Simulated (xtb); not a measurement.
C3H9O2Si, charge -1, singlet, at a GFN2-xTB geometry (a state made from the parent by changing its charge); GFN2-xTB (xtb).

Input for xtb:
```
$ xtb mol.xyz --gfn 2 --chrg -1 --hess --json

# file mol.xyz
15

C      2.25448555     0.05120584    -0.17381377
O      1.07759142    -0.59164621    -0.46347179
Si    -0.35498896     0.03193566     0.22413356
C     -0.94097293     1.34483251    -1.06799139
C     -1.51329180    -1.45706117    -0.10439502
O     -0.21804898     0.54407629     1.67102667
H      2.28590263     0.36571020     0.87544644
H      3.09944404    -0.62348737    -0.37033015
H      2.38479441     0.95363432    -0.79310480
H     -1.95318039     1.67516891    -0.84418045
H     -0.93425768     0.97435378    -2.09129606
H     -0.30174571     2.22585811    -1.03406564
H     -1.30463526    -2.26700491     0.58903886
H     -2.54351852    -1.14882038     0.05949363
H     -1.44062231    -1.85581587    -1.11210942
```

Question: Predict the main parts of the log of this xtb run.

Answer: 
```
   ID    Z sym.   atoms
    1    6 C      1, 4, 5
    2    8 O      2, 6
    3   14 Si     3
    4    1 H      7-15

           -------------------------------------------------
          |                Calculation Setup                |
           -------------------------------------------------

           -------------------------------------------------
          |                 G F N 2 - x T B                 |
           -------------------------------------------------

          ...................................................
          :                      SETUP                      :
          :.................................................:
          :  # basis functions                  39          :
          :  # atomic orbitals                  38          :
          :  # shells                           22          :
          :  # electrons                        38          :
          :  max. iterations                   250          :
          :  Hamiltonian                  GFN2-xTB          :
          :  restarted?                      false          :
          :  GBSA solvation                  false          :
          :  PC potential                    false          :
          :  electronic temp.          300.0000000     K    :
          :  accuracy                    1.0000000          :
          :  -> integral cutoff          0.2500000E+02      :
          :  -> integral neglect         0.1000000E-07      :
          :  -> SCF convergence          0.1000000E-05 Eh   :
          :  -> wf. convergence          0.1000000E-03 e    :
          :  Broyden damping             0.4000000          :
          :  net charge                         -1          :
          :  unpaired electrons                  0          :
          ...................................................

 iter      E             dE          RMSdq      gap      omega  full diag
   1    -21.2701198 -0.212701E+02  0.694E+00    8.13       0.0  T
   2    -21.3691080 -0.989882E-01  0.612E+00    7.56       1.0  T
   3    -21.3753451 -0.623708E-02  0.406E+00    8.02       1.0  T
   4    -21.3499758  0.253693E-01  0.186E+00    7.40       1.0  T
   5    -21.3781509 -0.281751E-01  0.630E-01    7.90       1.0  T
   6    -21.3786792 -0.528333E-03  0.119E-01    8.02       1.0  T
   7    -21.3787362 -0.570124E-04  0.501E-02    8.00       1.0  T
   8    -21.3787372 -0.980571E-06  0.148E-02    8.00       1.7  T
[...]
         :: total energy             -21.163658806500 Eh    ::
[...]
       2     75.89    -1.19094 ( 84.15%)    -0.93262 ( 15.85%)    -1.14999
       3     92.59    -1.07471 ( 92.16%)    -0.87376 (  7.84%)    -1.05896
       4    127.41    -0.88989 ( 97.68%)    -0.77925 (  2.32%)    -0.88733
       5    149.87    -0.79720 ( 98.78%)    -0.73118 (  1.22%)    -0.79639
       6    187.73    -0.67086 ( 99.50%)    -0.66449 (  0.50%)    -0.67083
       7    215.78    -0.59458 ( 99.71%)    -0.62327 (  0.29%)    -0.59467
       8    244.41    -0.52788 ( 99.83%)    -0.58636 (  0.17%)    -0.52798
   ------------------------------------------------------------------------

   temp. (K)  partition function   enthalpy   heat capacity  entropy
                                   cal/mol     cal/K/mol   cal/K/mol   J/K/mol
 298.15  VIB  0.108E+04             4308.025     24.824     27.818
         ROT  0.219E+06              888.752      2.981     27.414
         INT  0.237E+09             5196.778     27.805     55.232
         TR   0.104E+28             1481.254      4.968     39.851
         TOT                        6678.0315    32.7727    95.0825   397.8254

       T/K    H(0)-H(T)+PV         H(T)/Eh          T*S/Eh         G(T)/Eh
   ------------------------------------------------------------------------
    298.15    0.106421E-01    0.128348E+00    0.451768E-01    0.831715E-01
   ------------------------------------------------------------------------

         :::::::::::::::::::::::::::::::::::::::::::::::::::::
         ::                  THERMODYNAMIC                  ::
         :::::::::::::::::::::::::::::::::::::::::::::::::::::
         :: total free energy         -21.080487344722 Eh   ::
         ::.................................................::
         :: total energy              -21.163658806716 Eh   ::
         :: zero point energy           0.117706129106 Eh   ::
         :: G(RRHO) w/o ZPVE           -0.034534667112 Eh   ::
         :: G(RRHO) contrib.            0.083171461993 Eh   ::
         :::::::::::::::::::::::::::::::::::::::::::::::::::::

           -------------------------------------------------
          | TOTAL ENERGY              -21.163658806716 Eh   |
          | TOTAL ENTHALPY            -21.035310557087 Eh   |
          | TOTAL FREE ENERGY         -21.080487344722 Eh   |
          | GRADIENT NORM               0.000099596805 Eh/α |
          | HOMO-LUMO GAP               8.001940238239 eV   |
           -------------------------------------------------

normal termination of xtb
```
